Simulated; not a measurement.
Th III, 88 electrons, occupied as [Rn] 5f1 6d1.

Method: scalar-relativistic Kohn-Sham, PBE, spin-polarised, spherical densities, point nucleus; open shells are filled with parallel spins first (spin-orbit coupling, left out, can overturn this in heavy ions); computed with a radial shooting solver on a logarithmic mesh with Libxc functionals.

Energy parts (hartree):
part                       energy
total                 -26446.9601
kinetic                30865.2016
electron-nucleus      -66704.7906
Hartree                 9845.9945
exchange-correlation    -453.3656

Orbitals (lengths in bohr, moments of r in powers of bohr; r(90%) holds 90 % of the orbital's charge):
orbital,occ.,eigenvalue (hartree),r(90%)
1s down,1,-4045.096,0.0260
1s up,1,-4045.096,0.0260
2s up,1,-750.3410,0.0924
2s down,1,-750.3404,0.0924
2p up,3,-627.6258,0.0897
2p down,3,-627.6254,0.0897
3s up,1,-188.2828,0.224
3s down,1,-188.2802,0.224
3p up,3,-154.0383,0.234
3p down,3,-154.0356,0.234
3d up,5,-123.4155,0.220
3d down,5,-123.4132,0.220
4s up,1,-47.56875,0.474
4s down,1,-47.56668,0.474
4p up,3,-36.37852,0.515
4p down,3,-36.37679,0.515
4d up,5,-24.80256,0.549
4d down,5,-24.80065,0.549
4f up,7,-12.40838,0.576
4f down,7,-12.40554,0.576
5s up,1,-10.71916,0.985
5s down,1,-10.70915,0.985
5p up,3,-7.31772,1.12
5p down,3,-7.30442,1.12
5d up,5,-3.66621,1.36
5d down,5,-3.64868,1.36
6s up,1,-2.06880,2.20
6s down,1,-2.03987,2.20
6p up,3,-1.26303,2.73
6p down,3,-1.22936,2.72
7s up,0,-0.53733,5.18
6d up,1,-0.51998,4.24
5f up,1,-0.51600,2.73
7s down,0,-0.50506,5.14
5f down,0,-0.48716,2.70
6d down,0,-0.48425,4.25
7p up,0,-0.37001,6.53

The highest occupied level is 5f up at -14.041 eV. The configuration is held as typed, so some empty levels lie below it. Spin moment in Bohr magnetons: 2.

Cost: the run behind this took 0.41 s (wall time) on one thread (processor not recorded).
